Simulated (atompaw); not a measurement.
Sc (Z = 21): PAW (atompaw) pseudisation with LDA (PW92), scalar-relativistic reference atom.

atompaw 4.2.0.5 was run on this input:

```
Sc 21
LDA-PW scalarrelativistic loggrid 1500 logderivrange -5 5 251
4 4 3 0 0 0
4 0 1
4 1 1
3 2 1
0 0 0
c
c
c
v
c
v
v
v
2
2.55 2.40 2.15 2.05
y
1.15
n
n
y
1.85
n
custom rrkj gramschmidtortho besselshape
bessel
2.55
2.35
1.40
2.55
2.55
2.55
PWSCFOUT
UPFDX 0.0125d0 UPFXMIN -7.d0 UPFZMESH 21.d0
END
```

Command:

```bash
atompaw < Sc.input > Sc.log
```

Resulting log (summary file):

```
Completed calculations for Sc (AE)

 Exchange-correlation type: LDA, Perdew-Wang correlation

 Radial integration grid is logarithmic
 r0 =   3.8866614E-04 h =   8.1619889E-03   n =      1500 rmax =   8.0000000E+01

 Scalar relativistic calculation

 AEatom converged in  41 iterations
   nz     =  21.00
   delta  =       3.236870906526E-17

 All Electron Orbital energies:
  n  l      occupancy      energy
  1  0      2.0000000E+00 -3.2239925E+02
  2  0      2.0000000E+00 -3.4855732E+01
  3  0      2.0000000E+00 -4.1165754E+00
  4  0      1.0000000E+00 -3.6814204E-01
  2  1      6.0000000E+00 -2.8613550E+01
  3  1      6.0000000E+00 -2.5617336E+00
  4  1      1.0000000E+00 -1.5410358E-01
  3  2      1.0000000E+00 -3.3611915E-01

 Total energy
   Total                    :    -1524.43104115036476

 ---
 Completed calculations for Sc (SC)

 Exchange-correlation type: LDA, Perdew-Wang correlation

 Radial integration grid is logarithmic
 r0 =   3.8866614E-04 h =   8.1619889E-03   n =      1500 rmax =   8.0000000E+01

 Scalar relativistic calculation

 SCatom converged in   1 iterations
   nz     =  21.00
   delta  =       2.771392879512E-17

 Valence Electron Orbital energies:
  n  l      occupancy      energy
   4  0      1.0000000E+00 -3.6814204E-01
   3  1      6.0000000E+00 -2.5617336E+00
   4  1      1.0000000E+00 -1.5410358E-01
   3  2      1.0000000E+00 -3.3611915E-01

 Total energy
   Total                    :    -1524.43104114900802
   Valence                  :     -121.27622837300798

 PAW parameters:
       lmax =            2
         rc =    2.5536405185279971
        irc =         1078
   rc_shape =    2.4118090862789989
    rc_vloc =    2.1513375647043635
    rc_core =    2.0652934070126219
   Vloc: truncated form - Vps(r)=A.sin(qr)/r for r<rc
   Projector type: RRKJ pseudization + Gram-Schmidt ortho.
   Bessel compensation charge shape zeroed at   2.4118E+00

 Number of basis functions     6
 No.   n  nodes  l      Energy         Cp coeff         Occ
  1    4    3    0   -0.3681420E+00  0.1000000E+01  0.1000000E+01
  2  999    4    0    0.1150000E+01  0.1329544E-01  0.0000000E+00
  3    3    1    1   -0.2561734E+01  0.1000000E+01  0.6000000E+01
  4    4    2    1   -0.1541036E+00  0.9158523E+00  0.1000000E+01
  5    3    0    2   -0.3361191E+00  0.1000000E+01  0.1000000E+01
  6  999    1    2    0.1850000E+01  0.2015349E+00  0.0000000E+00

 Eigenvalues of overlap operator (in the basis of projectors):
    1        5.42707457E-01
    2        1.34749896E+00
    3        3.99949939E+00
    4        5.77507839E+01
    5        3.56735804E+02
    6        4.31997022E+02

 Orbital leakage outside PAW augmentation regions
   orb  is_core?  %out_of_sphere
   1 0    T           0.00
   2 0    T           0.00
   3 0    T           0.39
   4 0    F          78.76
   2 1    T           0.00
   3 1    F           1.29
   4 1    F          92.12
   3 2    F          18.83

 Summary of PAW energies
   Total valence energy     :   -121.27784060731645
   Smooth energy            :     31.93026060822817
   One center               :   -153.20810121554462
   Smooth kinetic           :     28.90487543195846
   Vloc energy              :      8.45255481377538
   Smooth exch-corr         :     -8.75612379871238
   One-center xc            :    -65.35305769761342
```

The run took about 7.6 s on one core of a shared server CPU.
